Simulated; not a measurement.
Neutral flerovium, 114 electrons, occupied as [Rn] 5f14 6d10 7s2 7p2 (a chosen configuration; the ground configuration is not known). Method: scalar-relativistic Kohn-Sham, PBEsol, spin-unpolarised, spherical densities, point nucleus; computed with a radial shooting solver on a logarithmic mesh with Libxc functionals.

Local quantities along the radius. ELF = 1/(1 + alpha^2) is the electron localisation function; alpha = (tau - tau_W)/tau_unif compares the Pauli kinetic energy density with that of the uniform gas. tau is taken from the large components.

```
   r/bohr * ELF (the largest magnitude, 0.999, reaches the edge; | marks zero)
 0.001371 |                                                      *
 0.001903 |                                                      *
 0.002621 |                                                      *
 0.003638 |                                                     *
 0.005011 |                                                    *
 0.006956 |                                            *
 0.009579 |                          *
   0.0133 |                 *
  0.01846 |                           *
  0.02542 |                                        *
  0.03529 |                                     *
   0.0486 |                    *
  0.06746 |                          *
   0.0929 |                                     *
    0.129 |                     *
    0.179 |                            *
   0.2465 |                                     *
   0.3422 |                *
   0.4713 |                                *
   0.6543 |                             *
    0.901 |                        *
    1.251 |                              *
    1.736 |                           *
    2.391 |                     *
    3.319 |             *
    4.571 |          *
    6.346 |    *
    8.739 |*
    12.13 *
```

On this mesh the ELF has minima near r = 0.013, 0.057, 0.15, 0.34, 0.90 bohr, which separate the shells, and maxima near 0.030 (0.76), 0.093 (0.69), 0.25 (0.68), 0.56 (0.64), 1.3 (0.56).

Run time: the calculation behind this took 0.21 s of wall time on one thread (processor not recorded).
